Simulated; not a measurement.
A set of 12 reactions (ligand exchange), with CCSD(T)/CBS values in kJ/mol:

```tsv
reaction	ΔE
`O[Si](O)(O)[SeH]` + H–F → `O[Si](O)(F)[SeH]` + H₂O	-37.4
`[SiH3][SiH2][SnH3]` + `[OH][Mg][OH]` → `[OH][Mg][O][SiH3]` + `[SiH3][SnH3]`	-113.6
`[AlH2][SiH]([SiH3])Cl` + `CNC` → `CN(C)[SiH]([SiH3])Cl` + `[AlH3]`	-56.7
`[CH3][Ga]([CH3])[OH]` + `C[C](=N)[GeH3]` → `C/[C]([GeH3])=[N]\[Ga]([CH3])[CH3]` + H₂O	37.2
`CB(N)F` + CH₃NH₂ → `CNB(C)N` + H–F	45.0
`[SiH3]C[CH2][GeH3]` + `OC[SiH2]S` → `[SiH3]OC[SiH2]S` + `C[CH2][GeH3]`	-95.5
`N[SiH2]B[CH2][AlH2]` + `SS` → `N[SiH2]SS` + `B[CH2][AlH2]`	-60.8
`[CH3][Al]([OH])[O][SiH3]` + `O[SiH3]` → `[OH][Al]([O][SiH3])[O][SiH3]` + CH₄	-157.3
`C=CCN[SiH2]Cl` + `C=CN[SiH2]Cl` → `C=CN([SiH2]Cl)[SiH2]Cl` + `C=CCN`	15.4
`BCl` + H₂Te → `B[TeH]` + HCl	13.5
`B[SiH2]CS` + `O[SiH2]F` → `B[SiH2]O[SiH2]F` + CH₃SH	-108.4
`S[PH][GaH2]` + `CNC` → `C[N](C)[GaH2]` + `PS`	4.4
```

Computed with an electronic-structure code on PBE0-D4/def2-TZVP structures; ΔE is electronic, products minus reactants. CCSD(T)/CBS adds triple-zeta CCSD(T) − MP2 to the extrapolated MP2 energy (def2 sets, frozen cores). This one scheme is used for every species. Functionals use def2-TZVPP. B3LYP here is the variant with VWN-RPA as its local correlation; programs differ in this. def2 core potentials past Kr. For Ga, Ge, Mg, Se, Sn, Te outer-core shells are correlated without core-valence functions, which leaves a few kJ/mol of doubt a bond. Scalar relativity is left out up to krypton. One conformer a species, not always the lowest. Close contacts that the SMILES don't draw, and that count in the energies: H···Al 1.86 Å in `N[SiH2]B[CH2][AlH2]`; Ga···S 2.53 Å in `S[PH][GaH2]`.

Task: Give the mean, mean absolute and largest difference (level minus CCSD(T)/CBS, kJ/mol) for: B3LYP-D4, ωB97M-V, B2PLYP, r2SCAN, PBE0, B3LYP, HF/def2-TZVPP, MP2/def2-TZVPP, CCSD/def2-TZVPP, HF/def2-QZVPP, SCS-MP2/def2-QZVPP, HF/CBS(def2), MP2/CBS(def2), CCSD/CBS(def2). (Estimate.)

Result: The calculation gave: 
```csv
level,mean,mean absolute,largest
B3LYP-D4,-0.2,4.1,7.5
ωB97M-V,2.6,3.9,10.3
B2PLYP,0.0,5.8,12.0
r2SCAN,5.2,5.6,11.8
PBE0,9.4,9.4,20.5
B3LYP,2.8,7.8,17.8
HF/def2-TZVPP,-6.0,19.4,-40.0
MP2/def2-TZVPP,-2.8,3.6,-11.7
CCSD/def2-TZVPP,-0.5,3.6,7.2
HF/def2-QZVPP,-7.0,20.3,-39.9
SCS-MP2/def2-QZVPP,-4.2,6.0,-12.5
HF/CBS(def2),-7.2,20.4,-39.9
MP2/CBS(def2),-3.1,3.6,-10.7
CCSD/CBS(def2),-0.8,2.9,-5.4
```

The largest T1 diagnostic in the set is 0.015, for `B[TeH]` (customary mark 0.02).

CCSD(T)/CBS is a level of theory with its own doubt, and the functionals carry their triple-zeta basis error, so these figures describe this set and don't rank the functionals.

Wall-clock times of runs on species here (2 to 19 atoms): PBE0-D4/def2-TZVPP single point (45 runs), 0.15 to 17 s each on 2 to 8 threads, plus one NVIDIA H100 GPU for 4 of the runs; CCSD(T)/def2-QZVPP single point (13 runs), 0.75 s to 7.5 min each on 2 to 4 threads, plus one NVIDIA H100 GPU for one of the runs; MP2/def2-QZVPP single point (31 runs), 4.3 to 73 s each on 2 to 8 threads, plus one NVIDIA H100 GPU for 4 of the runs; PBE0-D4/def2-TZVP vibrational analysis (38 runs), 0.8 s to 9.1 min each on 2 to 8 threads, plus one NVIDIA H100 GPU for one of the runs. They ran on various AMD EPYC, Arm Neoverse and Intel Xeon processors (where recorded). Some hosts and some GPUs were shared with other jobs. The program was a development build.
